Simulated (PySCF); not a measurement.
# Computed structure and properties of [Ac(PH3)]3+

System: [Ac(PH3)]3+ (singlet); start: template (C3v). Method: PySCF 2.14.0, RKS PBE0, Ac Stuttgart RSC 1997 with ECP60, P def2-SVP, H def2-SVP; non-relativistic Hamiltonian with scalar-relativistic core potentials where named; density fitting; no spin-orbit coupling.

Input of the relaxation:

```python
mol = gto.M(atom='''
Ac    -0.00000     0.00000    -0.40586
P      0.00000    -0.00000     2.64414
H      1.21001    -0.00000     3.38734
H     -0.60500     1.04790     3.38734
H     -0.60501    -1.04789     3.38734''',
    basis={'Ac': 'Stuttgart RSC 1997', 'P': 'def2-SVP', 'H': 'def2-SVP'},
    ecp={'Ac': 'Stuttgart RSC 1997'},
    charge=3, spin=0)
mf = dft.RKS(mol, xc='PBE0')
mf.grids.atom_grid = (50, 194)  # f atoms: unpruned, at least (60, 302)
mf = mf.density_fit()  # fitting sets: Ac AutoAux, P def2-universal-JKFIT, H def2-universal-JKFIT
mf.conv_tol = 1e-08; mf.max_cycle = 55
mf.kernel(dm0)  # dm0: converged density of the start geometry
# quasi-Newton relaxation in Cartesian coordinates to a largest gradient under 0.00045 Eh/bohr, steps kept in the point group
```

Run from Python with OMP_NUM_THREADS=2; the lines above give its settings. Where DIIS fails, smearing, a level shift and second-order steps follow.
It took 26 s on 2 threads of Arm Neoverse V1 (shared host), from the converged density of the start.

Course of the relaxation:

```tsv
step	energy above end (eV)	largest force component within the symmetry (eV/Å)
0	0.1978	1.397
1	0.0413	1.005
2	0.0039	0.353
3	0.0003	0.092
4	0.0000	0.003
```

Relaxed geometry (C3v):

```xyz
5

Ac    0.0000    0.0000   -0.3561
P     0.0000    0.0000    2.7680
H     1.3090    0.0000    3.3295
H    -0.6545    1.1336    3.3295
H    -0.6545   -1.1336    3.3295
```

```csv
contact,Å
Ac1–P2 (PH3),3.124
```

On the finer grid (75, 302):

```
HOMO                                                          : -22.89 eV
LUMO                                                          : -17.56 eV
Dipole about the centre of mass                               : 3.29 D
Set of Mulliken populations of Ac1 outside the core potential : s 4.18, p 12.04, d 10.34, f 0.06
D3(BJ) dispersion energy (not in the energies)                : -0.127 eV
```

```
atom  Mulliken (e)  Löwdin (e)  spin (e)
 Ac1          2.39        2.13      0.00
  P2         -0.07        0.56      0.00
  H3          0.23        0.11      0.00
  H4          0.23        0.11      0.00
  H5          0.23        0.11      0.00
```

A rough frequency check found all modes real, so this is a minimum.

Taking off one PH3 (charge 0, singlet; the rest: singlet) in vacuum, both parts rigid, costs 4.23 eV; the small basis without counterpoise inflates it. Parting with an electron moved from the ligand to the metal can be far cheaper, even downhill.

Rigid scan of PH3 along the line from its metal:

```
distance to P2 (Å)  energy (eV)
              2.82        0.266
              2.92        0.106
              3.02        0.024
              3.12        0.000
              3.22        0.020
              3.32        0.071
              3.52        0.234
```

One start shape was tried, so this needn't be the lowest isomer.
